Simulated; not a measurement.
The same redistribution along the group Mg, Zn, Cd.

Program: an electronic-structure code. Geometries: PBE0-D4/def2-TZVP. ΔE: electronic, gas phase. CBS: MP2 limit from def2 TZ/QZ plus the TZ coupled-cluster correction, frozen cores. Functionals use def2-TZVPP. def2 core potentials past Kr. For Cd, Mg, Sn outer-core shells are correlated without core-valence functions, which leaves a few kJ/mol of doubt a bond. Scalar relativity is left out up to krypton. One conformer a species, not always the lowest.

| reaction | CCSD(T)/CBS(def2) (kJ/mol) |
| --- | --- |
| `C[O][Mg][OH]` + `[OH][SnH2][SH]` → `[OH][Mg][SH]` + `C[O][SnH2][OH]` | 29 |
| `C[O][Zn][OH]` + `[OH][SnH2][SH]` → `[OH][Zn][SH]` + `C[O][SnH2][OH]` | -25 |
| `C[O][Cd][OH]` + `[OH][SnH2][SH]` → `[OH][Cd][SH]` + `C[O][SnH2][OH]` | ? |

(1) Fill in the missing values. (An estimate is asked.)

Largest T1 diagnostic: 0.017, for `C[O][Zn][OH]`.

Results:

(1) The program gave: `C[O][Cd][OH]` + `[OH][SnH2][SH]` → `[OH][Cd][SH]` + `C[O][SnH2][OH]`: -54.1 kJ/mol.

Wall times of runs on species here: PBE0-D4/def2-TZVP vibrational analysis (7 runs), 15 to 81 s each. They ran on 2 to 4 threads of various AMD EPYC, Arm Neoverse and Intel Xeon processors (where recorded). Some shared hosts; development build.
